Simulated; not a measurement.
Values are calculated unless marked as measured or tabulated.
Neutral astatine inside a hard spherical wall (all orbitals vanish at R), configuration held at [Hg] 6p5 and not refilled when levels cross. Level of theory: scalar-relativistic Kohn-Sham, r2SCAN, spin-unpolarised, spherical densities, finite nucleus; meta-GGA in the generalised Kohn-Sham scheme; Fermi nuclear charge, rms radius 5.5391 fm (a radial shooting solver on a logarithmic mesh with Libxc functionals). Eigenvalues in eV, with the zero of energy where the potential of the charges vanishes at infinity; a dash marks a level that is unbound or too diffuse for the functional's potential to be trusted. A positive occupied level is held by the wall or, in an anion where self-interaction has pushed it up, behind a barrier. The pressure on the wall is -dE/dV.

| R (bohr) | E (hartree) | kinetic (hartree) | e(5p) | e(5d) | e(6s) | e(6p) | e(7s, empty) | e(6d, empty) | pressure (GPa) |
|---|---|---|---|---|---|---|---|---|---|
| free | -22862.6615 | 26102.702 | -119.58 | -40.620 | -19.959 | -6.933 | - | - | 0 |
| 15 | -22862.6615 | 26102.702 | -119.58 | -40.620 | -19.959 | -6.933 | -0.041 | 1.543 | < 0.0001 |
| 10 | -22862.6614 | 26102.704 | -119.57 | -40.611 | -19.952 | -6.926 | 0.510 | 2.581 | 0.00334 |
| 8 | -22862.6598 | 26102.720 | -119.48 | -40.520 | -19.874 | -6.852 | 1.532 | 3.514 | 0.0922 |
| 6 | -22862.6308 | 26102.935 | -118.62 | -39.680 | -19.188 | -6.145 | 5.465 | 6.069 | 2.88 |
| 5 | -22862.5307 | 26103.540 | -116.87 | -37.978 | -17.839 | -4.580 | 11.799 | 9.695 | 18.0 |
| 3.5 | -22861.3509 | 26109.123 | -107.52 | -29.181 | -9.940 | 5.997 | 47.063 | 28.885 | 415 |
| 3 | -22859.5788 | 26116.616 | -99.485 | -21.773 | -1.451 | 17.672 | 81.246 | 47.631 | 1440 |

Cost: 8 timed runs behind this took 0.12 to 0.13 s of wall time each (median 0.13 s), on one thread (processor not recorded).
